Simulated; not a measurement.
The numbers below are computed, except where a source is named.
Sn4+, configuration [Ar] 3d10 4p6 4d10 5d2 (not the ground configuration).

Level of theory: scalar-relativistic Kohn-Sham, PBE, spin-polarised, spherical densities, finite nucleus; open shells are filled with parallel spins first (spin-orbit coupling, left out, can overturn this in heavy ions); Fermi nuclear charge, rms radius 4.6519 fm (a radial shooting solver on a logarithmic mesh with Libxc functionals).

Energy parts (hartree):
total: -6161.75373
kinetic: 6432.74591
electron-nucleus: -14789.01996
Hartree: 2356.63539
exchange-correlation: -162.11506

Orbitals (lengths in bohr, moments of r in powers of bohr; r(90%) holds 90 % of the orbital's charge):
1s up: occ. 1; eigenvalue (hartree) -1068.978; <r^2> 0.001143; r(90%) 0.0522
1s down: occ. 1; eigenvalue (hartree) -1068.978; <r^2> 0.001143; r(90%) 0.0522
2s up: occ. 1; eigenvalue (hartree) -163.6301; <r^2> 0.01857; r(90%) 0.194
2s down: occ. 1; eigenvalue (hartree) -163.6272; <r^2> 0.01857; r(90%) 0.194
2p up: occ. 3; eigenvalue (hartree) -147.1763; <r^2> 0.01466; r(90%) 0.178
2p down: occ. 3; eigenvalue (hartree) -147.1741; <r^2> 0.01466; r(90%) 0.178
3s up: occ. 1; eigenvalue (hartree) -33.70088; <r^2> 0.1315; r(90%) 0.499
3s down: occ. 1; eigenvalue (hartree) -33.69935; <r^2> 0.1315; r(90%) 0.499
3p up: occ. 3; eigenvalue (hartree) -28.32107; <r^2> 0.1321; r(90%) 0.507
3p down: occ. 3; eigenvalue (hartree) -28.31932; <r^2> 0.1321; r(90%) 0.507
3d up: occ. 5; eigenvalue (hartree) -20.03738; <r^2> 0.1171; r(90%) 0.495
3d down: occ. 5; eigenvalue (hartree) -20.03474; <r^2> 0.1171; r(90%) 0.495
4p up: occ. 3; eigenvalue (hartree) -5.68964; <r^2> 0.8450; r(90%) 1.26
4p down: occ. 3; eigenvalue (hartree) -5.68267; <r^2> 0.8445; r(90%) 1.26
4d up: occ. 5; eigenvalue (hartree) -3.23409; <r^2> 1.167; r(90%) 1.52
4d down: occ. 5; eigenvalue (hartree) -3.22551; <r^2> 1.161; r(90%) 1.51
5d up: occ. 2; eigenvalue (hartree) -1.08905; <r^2> 8.465; r(90%) 3.93

The highest occupied level is 5d up at -29.634 eV. The density falls to 0.001 e/bohr^3 at r = 4.18 bohr. The spin density at the nucleus is -0.1884 e/bohr^3 (1s -0.0117, 2s -0.1790, 3s 0.0023). Summed over all electrons, <r^2> = 35.99 bohr^2, which gives a Langevin (diamagnetic) susceptibility term of -28.5 x 10^-6 cm^3/mol. Spin moment in Bohr magnetons: 2. The electron density at the nucleus is 1.958e+05 e/bohr^3 (large components only).

The run behind this needed 0.17 s on one thread (processor not recorded).
